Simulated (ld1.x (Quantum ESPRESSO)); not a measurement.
# Pseudopotential generation for Cr: ultrasoft, Wu–Cohen, scalar-relativistic.

Cr (Z = 24), ultrasoft, made with ld1.x (Quantum ESPRESSO) 7.5 (Wu–Cohen, scalar-relativistic). Core [Ne], reference 3s2 3p6 3d5 4s0.5 4p0 (charge +0.5). Waves: 3s (bound): rcut 1.25, rcutus 1.70 bohr; 4s (bound): rcut 1.25, rcutus 1.70 bohr; 3p (bound): rcut 1.35, rcutus 1.45 bohr; 4p (bound, empty): rcut 1.35, rcutus 1.45 bohr; 3d (bound): rcut 1.60, rcutus 1.70 bohr; 3d channel at 0.05 Ry: rcut 1.60, rcutus 1.70 bohr; 4f channel at 0.1 Ry: rc 1.80 bohr. Local part: the f channel. Core correction: a·sin(br)/r model core inside 1.45 bohr. Augmentation charge: PSQ, inside the norm-conserving radii.

Q: Estimate the cutoffs (Ry, on a coarse ladder) from which the occupation-weighted sum of valence levels, in a spherical-Bessel basis at the reference potential, stays within 10 and 1 mRy of its value at 400 Ry.

A: 40 Ry and 70 Ry.

Q: Does the potential have ghost states?

A: No extra level below or beside the all-electron valence levels (s, p, d, f tested).

Q: Is the overlap operator S = 1 + Σ q|β⟩⟨β| positive definite (Bessel basis up to 400 Ry)?

A: Yes: its lowest eigenvalue is 0.11 (s channel).

Q: Tests: 3s2 3p6 3d5 4s1 4p0; 3s2 3p6 3d5 4s0 4p0; 3s2 3p6 3d4 4s0 4p0; 3s2 3p6 3d4 4s1 4p0; 3s2 3p6 3d4 4s1 4p1; 3s2 3p6 3d3 4s0 4p0; 3s2 3p6 3d2 4s0 4p0. Which has the largest error in its energy relative to the reference configuration, and how large is it?

A: 3s2 3p6 3d2 4s0 4p0, with -269 meV (all-electron minus pseudo) on +99.27 eV.

Timing: the run behind this needed 1.8 s (wall time) on one thread (processor not recorded).
